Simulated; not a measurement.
The geometry has Oh symmetry (within 0.05 Å) and had no frequency check at the DFT level, so a distortion to lower symmetry isn't ruled out.

Cartesian coordinates (Å):
```xyz
28

Si     2.2557     0.0000     1.5950
Si     0.0000     2.2557     1.5950
Si    -2.2557     0.0000     1.5950
Si     0.0000    -2.2557     1.5950
Si     2.2557     0.0000    -1.5950
Si     0.0000     2.2557    -1.5950
Si    -2.2557     0.0000    -1.5950
Si     0.0000    -2.2557    -1.5950
O      1.3592     1.3592     1.9222
O      1.3592    -1.3592     1.9222
O      2.7184     0.0000     0.0000
O     -1.3592     1.3592     1.9222
O      0.0000     2.7184     0.0000
O     -1.3592    -1.3592     1.9222
O     -2.7184     0.0000     0.0000
O      0.0000    -2.7184     0.0000
O      1.3592     1.3592    -1.9222
O      1.3592    -1.3592    -1.9222
O     -1.3592     1.3592    -1.9222
O     -1.3592    -1.3592    -1.9222
H      3.4641     0.0000     2.4495
H      0.0000     3.4641     2.4495
H     -3.4641     0.0000     2.4495
H      0.0000    -3.4641     2.4495
H      3.4641     0.0000    -2.4495
H      0.0000     3.4641    -2.4495
H     -3.4641     0.0000    -2.4495
H      0.0000    -3.4641    -2.4495
```
Charge 0, multiplicity 1.

Task: Estimate the dipole moment, vertical ionisation energy (Delta-SCF) and LUMO that PBE0-D3(BJ)/def2-SVP // PBE-D3(BJ)/def2-SVP returns for this input.

Result: 
```
Property                                  Result
--------------------------------------  --------
dipole moment                             0.00 D
vertical ionisation energy (Delta-SCF)  10.36 eV
LUMO                                     0.45 eV
```
